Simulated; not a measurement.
Task: Species: Hs11+. Configuration: [Rn] 5f11 (the NIST ground configuration). All-electron calculation, scalar-relativistic Kohn-Sham, r2SCAN, spin-unpolarised, spherical densities, finite nucleus; meta-GGA in the generalised Kohn-Sham scheme; Fermi nuclear charge, rms radius 5.97 fm (estimated from 0.836 A^(1/3) + 0.57 fm). Program: a radial shooting solver on a logarithmic mesh with Libxc functionals. Some entries of the table are withheld. Estimate them.

orbital  occ.  eigenvalue (eV)  <1/r> (bohr^-1)
1s          2        -174493.2            170.6
2s          2              (1)            40.33
2p          6        -27076.66            29.85
3s          2        -9464.068            14.52
3p          6        -7308.738            11.66
3d         10        -5892.281            10.55
4s          2        -2789.139            6.353
4p          6        -2088.830            5.280
4d         10        -1546.640            4.734
4f         14        -1028.951              (2)
5s          2        -833.7506            2.982
5p          6        -603.5802            2.486
5d         10        -407.5632            2.131
6s          2        -278.5153            1.396
5f         11        -224.2165            1.724
6p          6        -210.8442            1.144

Result: 
(1) 2s eigenvalue (eV): -35089.19
(2) 4f <1/r> (bohr^-1): 4.379

Timing: the calculation behind this took 0.16 s on one thread (processor not recorded).
